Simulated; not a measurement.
Reactions of `C[Se]C(F)(F)F`.

Isolated molecules relaxed with PBE0-D4/def2-TZVP; ΔE leaves out vibrations. CBS: MP2 limit from def2 TZ/QZ plus the TZ coupled-cluster correction, frozen cores. This one scheme is used for every species. DFT in def2-TZVPP. Triplets are unrestricted, without spin–orbit coupling. def2 core potentials past Kr. For Br, Ga, Ge, Se, Zr outer-core shells are correlated without core-valence functions, which leaves a few kJ/mol of doubt a bond. Scalar relativity is left out up to krypton. One conformer a species, not always the lowest.

```
                                                                                  reaction  CCSD/CBS(def2) (eV)  B2PLYP (eV)  r2SCAN-D4 (eV)
                                              `C[Se]C(F)(F)F` + H₂ → `FC(F)(F)[SeH]` + CH₄                -0.66        -0.68           -0.63
                                       `C[Se]C(F)(F)F` + `FBBr` → `C[Se]BF` + `FC(F)(F)Br`                 0.40         0.36            0.33
 `C[Se]C(F)(F)F` + `[OH][Zr]([OH])([OH])[Br]` → `C[Se][Zr]([OH])([OH])[OH]` + `FC(F)(F)Br`                 1.09         1.06            1.04
                         `C[Se]C(F)(F)F` + `[F][GaH][Br]` → `C[Se][GaH][F]` + `FC(F)(F)Br`                 0.51         0.50            0.46
                                       `C[Se]C(F)(F)F` + PH₃ → `C[Se]P` + trifluoromethane                -0.78        -0.76           -0.69
                         `C[Se]C(F)(F)F` + `CO[SiH3]` → `CO[SiH2][Se]C` + trifluoromethane                -1.32        -1.25           -1.23
                               `C[Se]C(F)(F)F` + `CCOB(C)F` → `C[Se]B(C)F` + `CCOC(F)(F)F`                 0.40         0.43            0.37
                                     `C[Se]C(F)(F)F` → `[CH2]` (triplet) + `FC(F)(F)[SeH]`                 4.48         4.50            4.36
                                 `C[Se]C(F)(F)F` + `CC=N` → `C[Se]CC=N` + trifluoromethane                -0.19        -0.15           -0.07
`C[Se]C(F)(F)F` + `C[O][Ge]([CH3])([OH])[Cl]` → `C[O][Ge]([CH3])([Cl])[Se]C` + `OC(F)(F)F`                -0.50        -0.46           -0.51
```

Task: Give the CCSD(T)/CBS values in the same order. (Best estimate.)

Result: The calculation gave: -0.61, 0.38, 1.06, 0.49, -0.76, -1.31, 0.40, 4.60, -0.19, -0.49 eV.

Largest T1 diagnostic: 0.015, for `C[Se][Zr]([OH])([OH])[OH]`.

Wall-clock times of runs on species here (2 to 16 atoms): PBE0-D4/def2-TZVPP single point (25 runs), 0.05 to 7.5 s each on 2 to 4 threads, plus one NVIDIA H100 GPU for 6 of the runs; r2SCAN-D4/def2-TZVPP single point (25 runs), 0.2 to 10 s each on 2 to 4 threads, plus one NVIDIA H100 GPU for 6 of the runs; CCSD(T)/def2-TZVPP single point (25 runs), 0.1 s to 8.1 min each on 2 to 4 threads, plus one NVIDIA H100 GPU for 6 of the runs; PBE0-D4/def2-TZVP vibrational analysis (21 runs), 0.15 s to 20 min each on 2 to 4 threads, plus one NVIDIA H100 GPU for 3 of the runs. They ran on various AMD EPYC and Arm Neoverse processors (where recorded). Some hosts and some GPUs were shared, so the times are rough. The program was a development build.
